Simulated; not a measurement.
The numbers below are computed, except where a source is named.
Ionisation ladder of argon, from Ar I to Ar VIII. Each ion is in the ground configuration listed by NIST, and IE = E(next ion) - E(this ion). Level of theory: non-relativistic Kohn-Sham, PBE, spin-polarised, spherical densities, point nucleus; open shells are filled with parallel spins first (a radial shooting solver on a logarithmic mesh with Libxc functionals).

| species | configuration | E (hartree) | IE, Delta-SCF (eV) | -e(HOMO) (eV) | HOMO | <r> HOMO (bohr) | IE, NIST (eV) | kind | error (eV) |
|---|---|---|---|---|---|---|---|---|---|
| Ar I | [Ar] | -527.34613 | 15.812 | 10.286 | 3p | 1.66 | 15.760 | exp. | +0.052 |
| Ar II | [Ne] 3s2 3p5 | -526.76506 | 27.702 | 21.567 | 3p down | 1.56 | 27.630 | exp. | +0.072 |
| Ar III | [Ne] 3s2 3p4 | -525.74704 | 40.500 | 33.989 | 3p down | 1.48 | 40.74 | semi-emp. | -0.235 |
| Ar IV | [Ne] 3s2 3p3 | -524.25867 | 59.195 | 51.606 | 3p up | 1.39 | 59.6 | semi-emp. | -0.385 |
| Ar V | [Ne] 3s2 3p2 | -522.08330 | 74.855 | 66.915 | 3p up | 1.33 | 74.8 | semi-emp. | +0.015 |
| Ar VI | [Ne] 3s2 3p1 | -519.33243 | 90.998 | 82.880 | 3p up | 1.28 | 91.29 | exp. | -0.292 |
| Ar VII | [Ne] 3s2 | -515.98832 | 123.88 | 115.64 | 3s | 1.19 | 124.4 | semi-emp. | -0.5 |
| Ar VIII | [Ne] 3s1 | -511.43572 | 143.91 | 135.39 | 3s up | 1.16 | 143.46 | semi-emp. | +0.5 |

Reference values: NIST Atomic Spectra Database (exp. = measured, semi-emp. = semi-empirical, theory = theoretical value adopted there). Errors are taken from the NIST values before rounding. The ionisation energy per charge of the ion left behind rises most, in proportion, at Ar VII ([Ne] 3s2), from 15.166 to 17.698 eV. Against the entries that are not theoretical the mean signed error is -0.1 % and the largest -0.6 %. Open shells are spherical and high-spin; term and fine-structure splittings are not resolved.

Timing: 9 timed runs behind this took 0.06 to 2.3 s of wall time each (median 0.07 s), on one thread (processor not recorded).
